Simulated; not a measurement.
All-electron atom: Br4+ in [Ar] 3d10 4s2 4p1.

Calculated with a radial shooting solver on a logarithmic mesh with Libxc functionals: Dirac Kohn-Sham, PBE, spin-unpolarised, spherical densities, point nucleus; open shells fill j = l - 1/2 first.

Energy parts (hartree):
| part | energy |
|---|---|
| total | -2602.37207 |
| kinetic | 2668.79920 |
| electron-nucleus | -6224.54237 |
| Hartree | 1044.01280 |
| exchange-correlation | -90.64169 |

Orbitals (lengths in bohr, moments of r in powers of bohr):
orbital  occ.  eigenvalue (hartree)      <r>  small-component weight
1s1/2       2             -491.2999  0.04275                1.61e-02
2s1/2       2             -65.66512   0.1892                3.18e-03
2p1/2       2             -59.33489   0.1627                3.18e-03
2p3/2       4             -57.58852   0.1666                3.10e-03
3s1/2       2             -10.72656   0.5507                7.68e-04
3p1/2       2              -8.52369   0.5560                7.16e-04
3p3/2       4              -8.27180   0.5664                6.96e-04
3d3/2       4              -4.44930   0.5831                5.78e-04
3d5/2       6              -4.40903   0.5870                5.72e-04
4s1/2       2              -2.47096    1.506                1.45e-04
4p1/2       1              -1.93946    1.677                1.19e-04
4p3/2       0              -1.90938    1.700                1.17e-04
4d3/2       0              -1.15397    2.235                7.34e-05
4d5/2       0              -1.15059    2.242                7.31e-05
5s1/2       0              -1.00934    3.197                4.98e-05

The highest occupied level is 4p1/2 at -52.776 eV. Summed over all electrons, <r^2> = 15.75 bohr^2, which gives a Langevin (diamagnetic) susceptibility term of -12.5 x 10^-6 cm^3/mol. The density falls to 0.001 e/bohr^3 at r = 3.04 bohr.

Cost: the run behind this took 0.16 s (wall time) on one thread (processor not recorded).
